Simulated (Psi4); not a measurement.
Input for Psi4:
```
memory 2 GB

molecule {
0 1
C    -2.29423902   -0.07191861   -0.32207402
C    -0.95809055    0.52232601   -0.05684718
F    -0.98533799    1.85877844    0.12733233
C     0.21886568   -0.09865609    0.01589114
Cl    0.35837434   -1.79596531   -0.20375431
Cl    1.69845130    0.72411580    0.33274952
H    -2.72341082    0.38433763   -1.21342044
H    -2.95839985    0.14138582    0.51473435
H    -2.21540006   -1.14379564   -0.46204306
}

set {
  basis def2-sv(p)
  freeze_core true
}

energy('mp2')
print_variables()
```

Question: Give the nuclear repulsion energy at the level MP2/def2-SV(P) (Psi4).

Answer: 350.7107 Eh

Question: What is the computed MP2 correlation energy (MP2/def2-SV(P))?

Answer: -0.8346 Eh

Question: Estimate the total energy that MP2/def2-SV(P) returns for this input.

Answer: -1134.1107 Eh

Question: Give the number of basis functions at the level MP2/def2-SV(P).

Answer: 98
